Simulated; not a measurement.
One start relaxed at several levels (unnamed code in def2-TZVP with def2 ECPs; no orbitals frozen; the program runs unrestricted): IrH3, multiplicity 5.

```xyz
4

Ir     0.0188    -0.0333     0.0369
H      1.7151    -0.0185    -0.0360
H     -0.8763     1.5045    -0.0148
H     -0.8577    -1.4527     0.0138
```
Charge 0, spin multiplicity 5.

CCSD(T) started from a stationary point reached with PBE0/def2-TZVP with def2 ECPs. Bonds are judged by distance (1.2 times the sum of covalent radii, 1.32 for bridging hydrogen, 1.5 where pieces are held stiffly; atoms across a flat four-ring of two O, N, S or halogen bridges, and doubly bridged s-block atoms, are not joined).

The multiplicity alone is fixed; the levels may sit in different spatial states.

```
level         first stationary point  lowering from it (kcal/mol)              final structure  point group  Ir–H bonds (Å)  lowest mode (cm⁻¹)  rough cost (core-s, shared machine)
------------  ----------------------  ---------------------------  ---------------------------  -----------  --------------  ------------------  -----------------------------------
PBE                          minimum                          0.0  same bonds, trigonal planar          C2v  1.652 to 1.688                 340                                   30
r2SCAN                       minimum                          0.0  same bonds, trigonal planar          C2v  1.643 to 1.675                 398                                   70
B3LYP (VWN5)                 minimum                          0.0  same bonds, trigonal planar          C2v  1.657 to 1.690                 320                                   50
PBE0                         minimum                          0.0  same bonds, trigonal planar          C2v  1.643 to 1.675                 349                                   40
CCSD(T)                      minimum                          0.0  same bonds, trigonal planar          C2v               …                   …       800 (from a pre-relaxed start)
```

### Question
Estimate the withheld CCSD(T) entries.

### Answer

- CCSD(T), Ir–H bonds (Å): 1.637 to 1.667
- CCSD(T), lowest mode (cm⁻¹): 153

Spin–orbit coupling is left out, which matters for heavy atoms.
PBE: At this level the state lies 89.0 kcal/mol above the end found at multiplicity 1.
PBE, r2SCAN, B3LYP (VWN5), PBE0: At the end point <S²> = 6.00.
r2SCAN: At this level the state lies 79.7 kcal/mol above the end found at multiplicity 1.
B3LYP (VWN5): At this level the state lies 84.0 kcal/mol above the end found at multiplicity 1.
PBE0: At this level the state lies 82.2 kcal/mol above the end found at multiplicity 1.
CCSD(T): At this level the state lies 80.3 kcal/mol above the end found at multiplicity 1.
CCSD(T): At the end point <S²> of the reference = 6.01.
CCSD(T): Frozen orbitals beyond the core potentials: 0.
